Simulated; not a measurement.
All-electron atom: Mo in [Kr] 4d5 5d1 (not the ground configuration).

All-electron calculation, scalar-relativistic Kohn-Sham, B86b exchange with PBE correlation, spin-polarised, spherical densities, finite nucleus; open shells are filled with parallel spins first (spin-orbit coupling, left out, can overturn this in heavy ions); Fermi nuclear charge, rms radius 4.4091 fm. Program: a radial shooting solver on a logarithmic mesh with Libxc functionals.

Energy parts (hartree):
total: -4049.08000
kinetic: 4174.84708
electron-nucleus: -9752.65452
Hartree: 1652.85412
exchange-correlation: -124.12669

Orbitals (lengths in bohr, moments of r in powers of bohr; <r^-3> diverges for s and p1/2):
| orbital | occ. | eigenvalue (hartree) | <1/r> | <r^-3> |
|---|---|---|---|---|
| 1s up | 1 | -728.6664 | 43.55 | - |
| 1s down | 1 | -728.6671 | 43.55 | - |
| 2s up | 1 | -103.0175 | 9.805 | - |
| 2s down | 1 | -102.9995 | 9.806 | - |
| 2p up | 3 | -92.10591 | 9.533 | 2552 |
| 2p down | 3 | -92.09262 | 9.534 | 2552 |
| 3s up | 1 | -17.63462 | 3.366 | - |
| 3s down | 1 | -17.62552 | 3.365 | - |
| 3p up | 3 | -14.05932 | 3.201 | 424.6 |
| 3p down | 3 | -14.04905 | 3.201 | 424.3 |
| 3d up | 5 | -8.24423 | 2.968 | 56.37 |
| 3d down | 5 | -8.22787 | 2.968 | 56.34 |
| 4s up | 1 | -2.53133 | 1.223 | - |
| 4s down | 1 | -2.43047 | 1.236 | - |
| 4p up | 3 | -1.58768 | 1.079 | 59.10 |
| 4p down | 3 | -1.47470 | 1.092 | 61.01 |
| 4d up | 5 | -0.31163 | 0.7186 | 3.751 |
| 4d down | 0 | -0.18776 | 0.7099 | 3.731 |
| 5s up | 0 | -0.27689 | 0.3983 | - |
| 5p up | 0 | -0.13000 | 0.2936 | 4.154 |
| 5d up | 1 | -0.02955 | 0.1156 | 0.06229 |

The highest occupied level is 5d up at -0.804 eV. The configuration is held as typed, so some empty levels lie below it. The density falls to 0.001 e/bohr^3 at r = 3.99 bohr. Spin moment in Bohr magnetons: 6. Summed over all electrons, <r^2> = 157.5 bohr^2, which gives a Langevin (diamagnetic) susceptibility term of -125 x 10^-6 cm^3/mol. The electron density at the nucleus is 9.271e+04 e/bohr^3 (large components only). The spin density at the nucleus is -3.869 e/bohr^3 (1s -0.013, 2s -0.898, 3s 0.544, 4s -3.502).

The calculation behind this took 0.29 s of wall time on one thread (processor not recorded).
